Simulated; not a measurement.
Reactions of C$_{2}$H$_{9}$BSi, SMILES `BCC[SiH3]`.

Isolated molecules relaxed with PBE0-D4/def2-TZVP; ΔE leaves out vibrations. CCSD(T)/CBS is the MP2 limit (def2-TZVPP, def2-QZVPP) plus CCSD(T) − MP2 in def2-TZVPP, frozen cores. This one scheme is used for every species. DFT in def2-TZVPP. B3LYP here is the variant with VWN-RPA as its local correlation; programs differ in this. For As, Br outer-core shells are correlated without core-valence functions, which leaves a few kJ/mol of doubt a bond. Scalar relativity is left out up to krypton. Each species was taken in one conformer, which may not be the lowest.

```json
{"reaction": "`BCC[SiH3]` + `OC[AsH2]` → `B[AsH]CO` + `CC[SiH3]`", "B3LYP-D4 (kJ/mol)": "-26", "HF/CBS(def2) (kJ/mol)": "-29", "B2PLYP (kJ/mol)": "-28", "CCSD/CBS(def2) (kJ/mol)": "-30", "CCSD(T)/CBS(def2) (kJ/mol)": "-29"}
{"reaction": "`BCC[SiH3]` + `O=CO` → `O=C(O)C[SiH3]` + `BC`", "B3LYP-D4 (kJ/mol)": "-43", "HF/CBS(def2) (kJ/mol)": "-52", "B2PLYP (kJ/mol)": "-42", "CCSD/CBS(def2) (kJ/mol)": "-42", "CCSD(T)/CBS(def2) (kJ/mol)": "-40"}
{"reaction": "`BCC[SiH3]` + `N[SiH]1CN1` → `BN[SiH]1CN1` + `CC[SiH3]`", "B3LYP-D4 (kJ/mol)": "-145", "HF/CBS(def2) (kJ/mol)": "-145", "B2PLYP (kJ/mol)": "-144", "CCSD/CBS(def2) (kJ/mol)": "-139", "CCSD(T)/CBS(def2) (kJ/mol)": "-139"}
{"reaction": "`BCC[SiH3]` + `CCl` → `BCCCCl` + SiH₄", "B3LYP-D4 (kJ/mol)": "16", "HF/CBS(def2) (kJ/mol)": "11", "B2PLYP (kJ/mol)": "17", "CCSD/CBS(def2) (kJ/mol)": "16", "CCSD(T)/CBS(def2) (kJ/mol)": "17"}
{"reaction": "`BCC[SiH3]` + `OC[SiH2]Br` → `BOC[SiH2]Br` + `CC[SiH3]`", "B3LYP-D4 (kJ/mol)": "-157", "HF/CBS(def2) (kJ/mol)": "-162", "B2PLYP (kJ/mol)": "-156", "CCSD/CBS(def2) (kJ/mol)": "-150", "CCSD(T)/CBS(def2) (kJ/mol)": "-149"}
{"reaction": "`BCC[SiH3]` + H–F → `FC[SiH3]` + `BC`", "B3LYP-D4 (kJ/mol)": "43", "HF/CBS(def2) (kJ/mol)": "27", "B2PLYP (kJ/mol)": "46", "CCSD/CBS(def2) (kJ/mol)": "59", "CCSD(T)/CBS(def2) (kJ/mol)": "63"}
{"reaction": "`BCC[SiH3]` + `OB(S)Cl` → `BSB(O)Cl` + `CC[SiH3]`", "B3LYP-D4 (kJ/mol)": "-79", "HF/CBS(def2) (kJ/mol)": "-76", "B2PLYP (kJ/mol)": "-79", "CCSD/CBS(def2) (kJ/mol)": "-75", "CCSD(T)/CBS(def2) (kJ/mol)": "-77"}
{"reaction": "`BCC[SiH3]` + `C=C([SiH3])S` → `BSC(=C)[SiH3]` + `CC[SiH3]`", "B3LYP-D4 (kJ/mol)": "-112", "HF/CBS(def2) (kJ/mol)": "-103", "B2PLYP (kJ/mol)": "-110", "CCSD/CBS(def2) (kJ/mol)": "-107", "CCSD(T)/CBS(def2) (kJ/mol)": "-110"}
{"reaction": "`BCC[SiH3]` + `C[SiH2]Cl` → `BC[SiH](C)Cl` + `C[SiH3]`", "B3LYP-D4 (kJ/mol)": "-83", "HF/CBS(def2) (kJ/mol)": "-78", "B2PLYP (kJ/mol)": "-81", "CCSD/CBS(def2) (kJ/mol)": "-81", "CCSD(T)/CBS(def2) (kJ/mol)": "-81"}
{"reaction": "`BCC[SiH3]` + HCl → `BCl` + `CC[SiH3]`", "B3LYP-D4 (kJ/mol)": "-101", "HF/CBS(def2) (kJ/mol)": "-110", "B2PLYP (kJ/mol)": "-103", "CCSD/CBS(def2) (kJ/mol)": "-97", "CCSD(T)/CBS(def2) (kJ/mol)": "-97"}
```

Largest T1 diagnostic: 0.016, for `O=CO`.

Wall-clock times of runs on species here (2 to 13 atoms): PBE0-D4/def2-TZVPP single point (25 runs), 0.15 to 4.2 s each on 2 to 4 threads; B3LYP-D4/def2-TZVPP single point (25 runs), 0.25 to 7 s each on 2 to 4 threads; CCSD(T)/def2-QZVPP single point (7 runs), 0.75 s to 8 min each on 2 threads, plus one NVIDIA H100 GPU for one of the runs; PBE0-D4/def2-TZVP relaxation (25 runs), 0.65 to 46 s each on 2 to 4 threads; PBE0-D4/def2-TZVP vibrational analysis (18 runs), 1.2 s to 2.9 min each on 2 to 4 threads; CCSD(T)/def2-TZVPP single point (25 runs), 0.25 s to 3.9 min each on 2 to 4 threads. They ran on various AMD EPYC, Arm Neoverse and Intel Xeon processors (where recorded). Some hosts and some GPUs were shared with other jobs. The program was a development build.
